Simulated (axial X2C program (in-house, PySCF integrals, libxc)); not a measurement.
**Worked dissociation energy of DsS⁺: r2SCAN, spin-free**

Calculated with an in-house all-electron X2C program for linear molecules (integrals from PySCF). Spin-free means the one-electron spin-free X2C Hamiltonian. Basis: Ds dyall-cv3z [14s16p12d9f4g], S dyall-av3z [9s8p3d2f] (cores contracted in-house); Gaussian nuclei, density fitting, unrestricted open shells. Masses: Ds 281 u (mass number), S 31.972 u.

Molecular state: M_S = 3/2, Λ = 2 (beyond evenly filled blocks: π+α, π-α, δ+α, δ+β, δ-α).

- E(Ds+) (2M_S = 3, M_L = 0): -44776.431120 hartree
- E(S) (2M_S = 2, M_L = 0): -399.187442 hartree
- E(DsS⁺) at Re: -45175.788601 hartree
- ωe: 556.1 cm⁻¹
- ωexe: 1.53 cm⁻¹

Task: Work out De and D0.

Result: De = -44776.431120 + (-399.187442) − (-45175.788601) = 0.17004 hartree = 4.627 eV. The zero-point energy is ωe/2 − ωexe/4 = 278 cm⁻¹ = 0.034 eV, so D0 = 4.593 eV.

One determinant describes the state; a PBE0 search over occupations chose it and may have missed a lower one. Dissociation energies refer to the lowest single-determinant-based atoms at the same level and basis. Other states lie close and PBE0, whose exact exchange favours high spin, may order them wrongly; the determinant shown need not be the ground state. The nearest other spin-free determinant of the search, M_S = 1/2, Λ = 1, lies 0.23 eV up at the distance of the search. Without a current term, density functionals place determinants with orbital angular momentum somewhat too high. At some level and bond length an empty orbital lies below a filled one. With spin–orbit coupling the lowest determinant has another configuration, so this spin-free state is a model.

Each atomic determinant is the lowest at this level and need not be a pure term. Totals compare only within one Hamiltonian and basis.

The calculation behind this (2 atoms in its input) needed 18 s of wall time on one thread of Arm Neoverse N1. The host was shared with other jobs, which can slow a run.
